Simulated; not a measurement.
Results of a calculation; reference values are marked as such.
Question: Mean orbital radii <r> (bohr) of the uranium ion U3+, [Rn] 5f3, of relativity; Dirac values are averaged over j with weights 2j + 1. Spin-unpolarised spherical Kohn-Sham, PBE, point nucleus unless stated (finite: rms radius 5.8571 fm), a radial shooting solver on a logarithmic mesh with Libxc functionals. A level marked "c x" has the speed of light scaled by that factor and shares open shells by 2j + 1; other Dirac levels either fill j = l - 1/2 first or share by 2j + 1.

| shell | non-rel. |
|---|---|
| 4s | 0.3657 |
| 4p | 0.3651 |
| 4d | 0.3615 |
| 4f | 0.3487 |
| 5s | 0.7564 |
| 5p | 0.7891 |
| 5d | 0.8792 |
| 6s | 1.671 |
| 6p | 1.857 |
| 5f | 1.279 |
| 6d (empty) | 2.471 |
| 7s (empty) | 3.628 |

Give the values at the level "Dirac, c x 5".

Answer: 
shell       Dirac, c x 5  change of magnitude (%)
4s                0.3641                    -0.45
4p                0.3643                    -0.23
4d                0.3613                    -0.04
4f                0.3489                    +0.06
5s                0.7533                    -0.42
5p                0.7876                    -0.20
5d                0.8793                    +0.01
6s                 1.664                    -0.42
6p                 1.854                    -0.16
5f                 1.283                    +0.34
6d (empty)         2.474                    +0.12
7s (empty)         3.617                    -0.31

Run times: of two timed runs behind this, the shorter needed 0.2 s of wall time and the longer 0.3 s, on one thread (processor not recorded).
